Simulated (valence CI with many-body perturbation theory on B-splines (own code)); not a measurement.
Db II: calculated level list

Level of theory: configuration interaction combined with many-body perturbation theory (CI+MBPT): four valence electrons over a frozen Dirac-Fock core [Rn] 5f14, a basis of 7 s, 7 p, 8 d, 6 f, 4 g, 1 h functions for each j, with the one-electron correlation potential Σ1, the two-electron term Σ2, the three-electron term Σ3, Breit, model QED; selected CI, second order for the rest, scaled by the run's own slope (own B-spline code, finite nucleus).

For open d shells near neutrality this method errs by about 400 cm⁻¹ on average, and by 1,000 to 3,000 in the worst levels.

Levels 1 to 33 of 33, with energies above the lowest level, 6d²7s² ³F_2. "Leading %" is the weight of the configuration and term that name the level; weights of strongly mixed levels are sums over their largest components and can fall short, so below about 35 % the name and the second component can differ from the true leading terms, or belong to a minority configuration. In the jj column 3d3/2^4 stands for four electrons in 3d with j = 3/2. Lifetimes count E1, E2, E3, M1 and M2 decay at the calculated energies, and are blank where another channel may lead or the interval is too uncertain; long ones can be off by a factor of two.

```csv
No.,Configuration,Term,J,E (eV),Leading %,Lifetime,Leading jj
1,6d²7s²,³F,2,0.0000,74,,6d3/2^2 7s^2 (88 %)
2,6d²7s²,³P,0,0.7273,66,357 s,6d3/2^2 7s^2 (64 %)
3,6d²7s²,³F,3,0.9522,90,107 ms,6d3/2 6d5/2 7s^2 (90 %)
4,6d²7s²,³P,2,1.108,34,331 ms,6d3/2 6d5/2 7s^2 (61 %)
5,6d²7s²,³P,1,1.154,44,1.16 s,6d3/2 6d5/2 7s^2 (44 %)
6,6d³7s,⁵F,1,1.355,62,1.22 s,6d3/2^3 7s (34 %)
7,6d²7s²,³F,4,1.560,62,585 ms,6d3/2 6d5/2 7s^2 (64 %)
8,6d³7s,⁵F,2,1.604,81,,6d3/2^2 6d5/2 7s (57 %)
9,6d³7s,⁵F,3,1.988,91,320 ms,6d3/2^2 6d5/2 7s (78 %)
10,6d²7s²,¹D,2,2.254,40,65.7 ms,6d5/2^2 7s^2 (58 %)
11,6d³7s,⁵F,4,2.293,39,203 ms,6d3/2^2 6d5/2 7s (42 %)
12,6d³7s,⁵F,4,2.481,47,120 ms,6d3/2 6d5/2^2 7s (38 %)
13,6d7s²7p,³F°,2,2.620,38,3.46 μs,6d3/2 7s^2 7p1/2 (52 %)
14,6d³7s,⁵F,5,2.691,67,1.63 s,6d3/2^2 6d5/2 7s (50 %)
15,6d³7s,⁵P,1,2.903,83,128 ms,6d3/2^2 6d5/2 7s (62 %)
16,6d³7s,⁵P,2,2.956,49,74.1 ms,6d3/2^2 6d5/2 7s (29 %)
17,6d³7s,³G,3,3.261,62,26.1 ms,6d3/2^2 6d5/2 7s (77 %)
18,6d³7s,³G,4,3.380,41,56.4 ms,6d3/2^2 6d5/2 7s (66 %)
19,6d³7s,³F,2,3.396,51,5.69 ms,6d3/2^2 6d5/2 7s (55 %)
20,6d³7s,⁵P,3,3.398,78,141 ms,6d3/2 6d5/2^2 7s (56 %)
21,6d³7s,³P,0,3.406,48,27.9 ms,6d3/2^2 6d5/2 7s (48 %)
22,6d³7s,³D,1,3.469,37,749 μs,6d3/2^2 6d5/2 7s (44 %)
23,6d7s²7p,³D°,1,3.593,44,56.7 ns,6d3/2 7s^2 7p1/2 (58 %)
24,6d²7s7p,⁵G°,2,3.692,52,83.7 ns,6d3/2^2 7s 7p1/2 (56 %)
25,6d³7s,³H,5,3.702,49,85.5 ms,6d3/2^2 6d5/2 7s (40 %)
26,6d²7s7p,⁵G°,3,3.762,36,85.9 ns,6d3/2^2 7s 7p1/2 (55 %)
27,6d³7s,³H,4,3.983,36,,6d3/2 6d5/2^2 7s (42 %)
28,6d³7s,³D,2,4.117,52,1.97 ms,6d3/2 6d5/2^2 7s (68 %)
29,6d³7s,³F,3,4.137,44,469 μs,6d3/2 6d5/2^2 7s (70 %)
30,6d²7s²,¹S,0,4.232,47,4.86 ms,6d5/2^2 7s^2 (45 %)
31,6d7s²7p,³D°,2,4.239,22,60.7 ns,6d5/2 7s^2 7p1/2 (53 %)
32,6d³7s,³P,1,4.276,28,324 μs,6d3/2 6d5/2^2 7s (52 %)
33,6d³7s,³H,6,4.339,95,165 ms,6d3/2 6d5/2^2 7s (95 %)
```

Names give the largest LS component (configuration and term), which can be under half, so a name can repeat, a term be missing and a line seem to break the LS rules; names also repeat where a configuration has a term twice.

The ionisation energy to 6d²7s ²D3/2 of the next ion comes out as 15.721 eV (NIST: 14 ± 1.6 eV (theoretical)). All 33 levels together are meant to be complete up to 4.415 eV.

Run time: the run behind this took 2.9 min of wall time on one thread of Arm Neoverse V1. The host was shared, so the time is rough.
